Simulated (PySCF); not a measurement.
These 2 structures share the formula C8H18Si. Method: PySCF 2.14.0, PBE0-D3(BJ)/def2-SVP geometry optimisation, gas phase. One conformer each; no zero-point energy, no entropy. No frequencies were run at this level. Point groups hold within 0.08 Å.

Question: Order them by energy at this level, lowest first, and give relative energies in kcal/mol.
A. `[CH3:1][CH2:2][C@@H:3]([CH3:4])[C@H:5]1[CH2:6][CH2:7][C@H:8]1[SiH3:9]` with C1–C2–C3–C4 61°, C2–C3–C5–C6 58°, C3–C5–C6–C7 144°, C5–C6–C7–C8 -19°, C6–C7–C8–Si9 -100°, C3–C5–C8–C7 -144°
B. `[CH3:1][CH2:2][CH2:3][C@H:4]1[CH2:5][CH2:6][CH2:7][CH2:8][SiH2:9]1` with C1–C2–C3–C4 -177°, C2–C3–C4–C5 175°, C3–C4–C5–C6 -178°, C4–C5–C6–C7 -67°, C5–C6–C7–C8 65°, C6–C7–C8–Si9 -54°

Answer: B (0.0), A (27.8).

As drawn, the higher has a four-membered ring, which the lower lacks.

```tsv
SMILES	E (Eh)	E rel (kcal/mol)	dipole (D)	point group	A, B, C (MHz)
CCC[C@H]1CCCC[SiH2]1	-604.40127	0.0	0.77	C1	2771, 703.8, 593.6
CC[C@@H](C)[C@H]1CC[C@H]1[SiH3]	-604.35698	27.8	1.01	C1	2007, 832.1, 700.6
```

Run times: of two timed runs behind this (PBE0-D3(BJ)/def2-SVP geometry optimisation; inputs of 27 atoms), the shorter needed 5.5 min of wall time and the longer 7.3 min, on one thread (processor not recorded).
